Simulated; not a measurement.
Geometry optimisation, DFT PBEsol, scalar-relativistic, plane waves, PAW.

Input:

```yaml
crystal:
  lattice:
    - [7.74, 0.0, 0.0]
    - [-3.87, 6.703037, 0.0]
    - [0.0, 0.0, 13.9]
  atoms:
    - { symbol: Sn, position: [0.0, 0.0, 0.176259] }
    - { symbol: Se, position: [0.3333333, 0.1666667, 0.2805755] }
    - { symbol: Se, position: [0.1666667, 0.3333333, 0.0719424] }
    - { symbol: Sn, position: [0.0, 0.5, 0.176259] }
    - { symbol: Se, position: [0.3333333, 0.6666667, 0.2805755] }
    - { symbol: Se, position: [0.1666667, 0.8333333, 0.0719424] }
    - { symbol: Sn, position: [0.5, 0.0, 0.176259] }
    - { symbol: Se, position: [0.8333333, 0.1666667, 0.2805755] }
    - { symbol: Se, position: [0.6666667, 0.3333333, 0.0719424] }
    - { symbol: Sn, position: [0.5, 0.5, 0.176259] }
    - { symbol: Se, position: [0.8333333, 0.6666667, 0.2805755] }
    - { symbol: Se, position: [0.6666667, 0.8333333, 0.0719424] }
    - { symbol: C, position: [0.1553594, 0.8233354, 0.4115108] }
    - { symbol: H, position: [0.306749, 0.9218299, 0.3856115] }
    - { symbol: H, position: [0.0561812, 0.8755226, 0.3856115] }
    - { symbol: H, position: [0.1016781, 0.6716974, 0.3856115] }
    - { symbol: H, position: [0.1553594, 0.8233354, 0.4899281] }
basis:
  ecutwfc: 420.0
kpoints:
  mp_grid: { grid: [2, 2, 1] }
hamiltonian:
  xc: pbesol
scf:
  occupations: { method: gaussian, width: 0.05 }
  lower_state_search: "off"
relax:
  f_tol: 0.03
  max_steps: 60
  adjacent_minimum: "off"
```

Run as:

```bash
$ dft run input.yaml --threads 2 --pin off --max-ram 5120MiB --backend cpu --events-out ev --progress --plain --runs-dir out
```

Q: Where does it end, and by what steps?

A: It converged. The force dipped under the threshold on the way, but the program's further checks kept it going. Limits of this set-up: slab without dipole correction, no dispersion correction for a molecule that may bind weakly, a typed lattice constant that wasn't relaxed here. After 10 steps the energy has fallen by 1.569 eV; H15 moved furthest, 1.35 Å.

```tsv
step	energy less start (eV)	largest force component (eV/Å)	accepted
0	0.0000	1.095	yes
1	-0.8019	0.833	yes
2	-1.1761	0.421	yes
3	-1.3816	0.271	yes
4	-1.4950	0.094	yes
5	-1.5456	0.115	yes
6	-1.5639	0.044	yes
7	-1.5689	0.045	yes
8	-1.5688	0.041	no
9	-1.5693	0.012	yes
10	-1.5694	0.008	yes
```

```xyz
17
Lattice="7.7400 0.0000 0.0000 -3.8700 6.7030 0.0000 0.0000 0.0000 13.9000" Properties=species:S:1:pos:R:3
Sn -0.008 -0.011 1.909
Se 1.928 1.108 3.467
Se -0.009 2.223 0.349
Sn -1.942 3.341 1.909
Se -0.007 4.457 3.467
Se -1.943 5.575 0.350
Sn 3.863 -0.010 1.909
Se 5.797 1.106 3.469
Se 3.864 2.224 0.349
Sn 1.927 3.341 1.907
Se 3.862 4.458 3.467
Se 1.927 5.576 0.349
C -1.967 5.543 7.022
H -1.189 6.183 6.585
H -2.956 5.906 6.711
H -1.831 4.511 6.673
H -1.893 5.572 8.117
```

Whether the end is a true minimum wasn't checked by a vibrational analysis.

The run took 100 s on 2 threads of Arm Neoverse V1 (shared host), peak memory 1.2 GiB.
